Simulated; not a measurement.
Species: Ni2+. Configuration: [Ar] 3d8. Calculated with a radial shooting solver on a logarithmic mesh with Libxc functionals: non-relativistic Kohn-Sham, XLYP, spin-polarised, spherical densities, point nucleus; open shells are filled with parallel spins first.

Local quantities along the radius. ELF = 1/(1 + alpha^2) is the electron localisation function; alpha = (tau - tau_W)/tau_unif compares the Pauli kinetic energy density with that of the uniform gas (summed over spins); 4 pi r^2 rho is in e/bohr; -r V(r) is the screened charge that the Kohn-Sham potential of spin up presents (atomic units); r v_xc is r times the local exchange-correlation potential of spin up (hartree bohr).

r (bohr)    ELF    alpha  4 pi r^2 rho  -r V(r)   r v_xc
0.003283  1.000  0.01672         1.684    27.70  -0.1169
0.004173  1.000  0.01789         2.590    27.60  -0.1358
0.005348  1.000  0.01955         3.982    27.48  -0.1597
0.006798  1.000  0.02182         5.933    27.33  -0.1877
0.008642  0.999  0.02510         8.649    27.13  -0.2210
0.01107   0.999  0.03021         12.40    26.88  -0.2611
0.01408   0.999  0.03801         16.95    26.57  -0.3053
0.01804   0.997  0.05146         22.34    26.16  -0.3552
0.02293   0.994  0.07476         27.56    25.68  -0.4052
0.02916   0.986   0.1196         31.74    25.09  -0.4529
0.03736   0.955   0.2179         33.69    24.36  -0.4945
0.0475    0.843   0.4322         32.63    23.51  -0.5226
0.06086   0.553   0.8995         29.38    22.48  -0.5387
0.07737   0.311    1.487         26.82    21.32  -0.5503
0.09836   0.314    1.478         27.86    20.00  -0.5916
0.126     0.548   0.9089         33.04    18.52  -0.7098
0.1602    0.761   0.5600         37.78    16.94  -0.8215
0.2037    0.811   0.4821         36.37    15.22  -0.8741
0.261     0.646   0.7402         27.49    13.36  -0.8540
0.3318    0.262    1.680         18.50    11.51  -0.7968
0.4252    0.244    1.761         16.30    9.593  -0.8246
0.5406    0.592   0.8309         19.38    7.868   -1.022
0.6872    0.767   0.5513         20.07    6.200   -1.123
0.8806    0.744   0.5859         15.23    4.769   -1.104
1.119     0.578   0.8542         8.712    3.790  -0.9942
1.423     0.307    1.504         3.961    3.170  -0.8399
1.824     0.109    2.858         1.468    2.790  -0.6784
2.318     0.033    5.380        0.4747    2.578  -0.5471
2.971     0.007    11.76        0.1132    2.498  -0.4921
3.777     0.001    33.44       0.01836    2.404  -0.4028

On this mesh the ELF has minima near r = 0.087, 0.37 bohr, which separate the shells, and maxima near 0.20 (0.81), 0.78 (0.77).

The calculation behind this took 0.2 s on one thread (processor not recorded).
